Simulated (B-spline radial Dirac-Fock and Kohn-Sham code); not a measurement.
## Form factor and incoherent scattering function of At⁹⁺

System: At⁹⁺, configuration 1s2 2s2 2p6 3s2 3p6 3d10 4s2 4p6 4d10 4f14 5s2 5p6 5d8.

Calculated with an atomic code on a B-spline grid, using Dirac-Fock densities. f₀ is the Fourier transform of the spherical electron density, S the Waller-Hartree incoherent function, and s = sin θ/λ.

```
s (Å⁻¹)      f₀       S
      0  76.000   0.000
   0.05  75.579   0.376
    0.1  74.350   1.441
   0.15  72.405   3.033
    0.2  69.882   4.951
   0.25  66.945   7.010
    0.3  63.763   9.087
   0.35  60.489  11.121
    0.4  57.249  13.098
   0.45  54.136  15.026
    0.5  51.211  16.913
    0.6  46.015  20.558
    0.7  41.655  23.966
    0.8  37.962  27.047
    0.9  34.749  29.769
      1  31.880  32.169
    1.1  29.279  34.317
    1.2  26.918  36.284
    1.4  22.899  39.854
    1.6  19.811  43.078
    1.8  17.550  46.027
      2  15.915  48.725
    2.5  13.225  54.326
      3  11.085  58.345
    3.5   9.112  61.232
      4   7.494  63.430
      5   5.543  66.641
      6   4.635  68.868
```

f₀ starts at the number of electrons, 76, and has fallen to half at s ≈ 0.80 Å⁻¹. The sum of ⟨r²⟩ over the electrons is 22.98 bohr².
